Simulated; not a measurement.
**Ligand exchange: C2H3Br3 + C2H5Cl2Ga → CBr3Cl + C3H8ClGa**

Gas-phase species: C2H3Br3 (1,1,1-tribromoethane) `CC(Br)(Br)Br`, singlet; C2H5Cl2Ga `C[CH2][Ga]([Cl])[Cl]`, singlet; CBr3Cl (tribromochloromethane) `ClC(Br)(Br)Br`, singlet; C3H8ClGa `C[CH2][Ga]([CH3])[Cl]`, singlet. The partners trade CH3 for Cl: C–CH3 and Ga–Cl bonds give way to C–Cl and Ga–CH3.

Shapes, held fixed at every level: PBE0-D4/def2-TZVP. Flexible molecules stand in one conformer, not always the lowest. Programs: an electronic-structure code. The zero-point and thermal change to 298 K, harmonic and unscaled (PBE0-D4/def2-TZVP), is -7.8 kJ/mol.

```csv
level,kind,ΔH(298 K) (kJ/mol),less CCSD(T)/def2-TZVPP
SPW92/def2-TZVPP,LDA,+182.5,-17.2
r2SCAN0-D4/def2-TZVPP,global hybrid,+204.2,+4.5
wB97X-V/def2-TZVPP,range-separated hybrid,+197.1,-2.6
B2PLYP/def2-TZVPP,double hybrid,+196.5,-3.2
MP2/def2-SVP,perturbation theory,+219.2,+19.5
MP2/def2-TZVPP,perturbation theory,+198.8,-0.9
CCSD(T)/def2-SVP,coupled cluster or CI,+219.2,+19.5
CCSD(T)/def2-TZVPP,coupled cluster or CI,+199.7,0.0
```

The highest level, CCSD(T)/def2-TZVPP, gives ΔH(298 K) = +199.7 kJ/mol; the levels span +182.5 to +219.2. The column of differences is taken from that level and isn't an error. No measured value is set beside it here. Relativity is left out for Br, Ga. Outer-core shells of Br, Ga are correlated, in sets that cover them unevenly.

Time and hardware: 28 timed runs behind this (inputs of 5 to 13 atoms) took 1.8 s to 5.1 min of wall time each (median 12 s), on 2 to 4 threads of AMD EPYC 7R13 or Arm Neoverse V1, plus one NVIDIA H100 GPU for 13 of the runs. The hosts and some GPUs were shared, and the program was a development build.
